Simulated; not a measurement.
Task: Coulomb parameter of the 4d shell of the technetium ion Tc2+ in the model configuration [Kr] 4d4 5s1, as a second difference U = [E(n + 0.5) + E(n - 0.5) - 2 E(n)] / (0.5)^2 with all orbitals relaxed. "Bare": the charge of the atom changes with n. "Screened": the 5s shell takes up the change at fixed total charge, which measures U(4d,4d) + U(5s,5s) - 2 U(4d,5s). Method: Dirac Kohn-Sham, BLYP, spin-unpolarised, spherical densities, finite nucleus; open shells are shared between the two j in proportion to 2j + 1; Fermi nuclear charge, rms radius 4.4112 fm; computed with a radial shooting solver on a logarithmic mesh with Libxc functionals. Estimate both.

Result: U(bare) = 12.348 eV, U(screened by 5s) = 1.772 eV.

Run times: 5 timed runs behind this took 0.16 to 0.17 s of wall time each (median 0.16 s), on one thread (processor not recorded).
